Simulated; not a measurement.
Starting geometry of a relaxation: C2H6Ge2, drawn as [GeH3][C]1=[CH][GeH2]1.

```xyz
10

Ge    -1.7393     0.2816    -0.1462
Ge     1.6167    -0.8910     0.2438
C      1.4423     0.8858    -0.0706
C      0.1724     0.1744    -0.0202
H     -2.1330     0.8157    -1.5469
H     -2.2734     1.2430     0.9457
H     -2.3465    -1.1292     0.0614
H      1.5787    -1.3761     1.7154
H      1.7305    -1.8378    -0.9780
H      1.9515     1.8337    -0.2045
```
Charge 0, spin multiplicity 1.

Problem. Describe the outcome of relaxing it with B3LYP (VWN5)-D3(BJ)/def2-TZVP, restricted as run.

Solution. After 8 energy evaluations the energy has fallen by 23.5 kcal/mol and the intended bonds are there. The end point (Cs): first-order saddle, 88i cm⁻¹. The lowest imaginary mode moves mainly H6, H5, H7. The symmetry of the start probably held the run here.
Followed downhill from there, the structure relaxes by a further 0.81 kcal/mol and now the bonds are those of the previous point (now against before: another conformation, C–C–Ge–H torsions 0/101/103/121° against 60/101/103°). The end point (Cs): minimum.

Final geometry:
```xyz
10

Ge    -1.7880     0.4033    -0.2014
Ge     1.6703    -1.0564     0.0994
C      1.2086     0.7928     0.2944
C      0.1107     0.1036     0.0351
H     -2.1959    -0.0700    -1.6070
H     -2.1212     1.8999    -0.0379
H     -2.5572    -0.4192     0.8465
H      1.9162    -1.9190     1.3385
H      2.2901    -1.5572    -1.2064
H      1.4640     1.8293     0.4793
```

Another start of this set ends 32.8 kcal/mol lower at this level (bonds 1 C–C, 2 C–Ge, 3 C–H, 1 Ge–Ge, 3 Ge–H; C1). The multiplicity was held at 1; other spin states were not compared, and one may lie lower. Bonds are judged by distance (1.2 times the sum of covalent radii, 1.32 for bridging hydrogen, 1.5 where pieces are held stiffly; atoms across a flat four-ring of two O, N, S or halogen bridges, and doubly bridged s-block atoms, are not joined).
